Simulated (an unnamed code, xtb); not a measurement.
**Relative energy of two structures of C2H6BrGaS**

We compare a, a singlet given by its coordinates, with b, `[CH3][Ga]([Br])[CH2]S`, a singlet. Both are isolated molecules in the gas phase, relaxed with r2SCAN-D4/def2-SVP; the shapes shown needn't be the lowest conformers.

a (Å):

```xyz
11

C     0.2486   -0.3534    0.4948
C    -2.4153   -0.2011    2.6998
Br   -1.2360   -0.2451    4.2956
Ga   -1.1776    0.6253    1.3987
S    -1.3758    2.8003    1.0533
H     0.9869    0.3274    0.0472
H     0.7611   -1.0178    1.2079
H    -0.1733   -0.9825   -0.3061
H    -2.4484    2.9530    1.8615
H    -3.2995    0.3823    2.9885
H    -2.7027   -1.2436    2.5069
```

Close contacts (Å): C1–Ga4 1.95, C2–Br3 1.98, C2–Ga4 1.98, Br3–Ga4 3.03, Ga4–S5 2.21, C1–H6 1.10, C1–H7 1.10, C1–H8 1.10, C2–H10 1.10, C2–H11 1.10, S5–H9 1.35.

b (Å):

```xyz
11

C    -0.4671   -2.3335    0.5144
C     0.0645    1.1419    0.1238
Br    2.1313   -0.6691    2.4531
Ga    0.4105   -0.6358    0.8988
S    -1.1567    1.1189   -1.2381
H    -0.7219   -2.8482    1.4531
H    -1.3766   -2.1844   -0.0854
H     0.2255   -2.9862   -0.0416
H     0.9918    1.6629   -0.1665
H    -0.3956    1.7608    0.9135
H    -0.4934    0.2698   -2.0549
```

Task: Which of the two would you expect CCSD(T)/def2-SVP + ΔMP2/def2-TZVPP electronic energies to favour?

Result: Structure b; the calculation gives E(b) − E(a) = −0.395 eV.

The same difference at several levels:

| level | geometry | E(b) − E(a) (eV) | departure from the last row (eV) | job, with rough time for the two |
| --- | --- | --- | --- | --- |
| r2SCAN-D4/def2-SVP | r2SCAN-D4/def2-SVP | −0.429 | −0.034 | optimisation, 2.4 min |
| HF/def2-SVP | r2SCAN-D4/def2-SVP | −0.558 | −0.163 | part of the CCSD(T) run |
| MP2/def2-SVP | r2SCAN-D4/def2-SVP | −0.501 | −0.107 | part of the CCSD(T) run |
| CCSD(T)/def2-SVP | r2SCAN-D4/def2-SVP | −0.471 | −0.077 | single point |
| CCSD(T)/def2-SVP + ΔMP2/def2-TZVPP | r2SCAN-D4/def2-SVP | −0.395 |  | single point, 53 s |

None of the levels shown reverses the order. The largest departure from CCSD(T)/def2-SVP + ΔMP2/def2-TZVPP is that of HF/def2-SVP, 0.163 eV. Levels run at GFN2-xTB geometries aren't shown. The last row adds to CCSD(T) the change of the MP2 difference between the two basis sets, here +0.077 eV.

With thermal terms from frequencies at re-optimised GFN2-xTB minima (ideal gas, soft modes damped towards free rotors, one conformer each, 298.15 K, 1 atm): the zero-point term adds +0.016 eV; ΔH is −0.381 and ΔG −0.382 eV.

The correlated steps freeze 25 core orbitals; the filled d shell of Br and Ga is correlated, in a basis made for valence electrons. Run with the unnamed code, xtb 6.7.1; the last row on 2 threads of Intel(R) Xeon(R) 6975P-C (Granite Rapids) on a shared host.

Wall-clock times with 11 atoms in the input: unnamed code (10 runs), 0.52 s to 1.7 min each. They ran on 2 threads of Intel Xeon 6975P-C (Granite Rapids). Each time covers all that its run computed. The machines were shared, so the times are rough. The unnamed code was a development build.
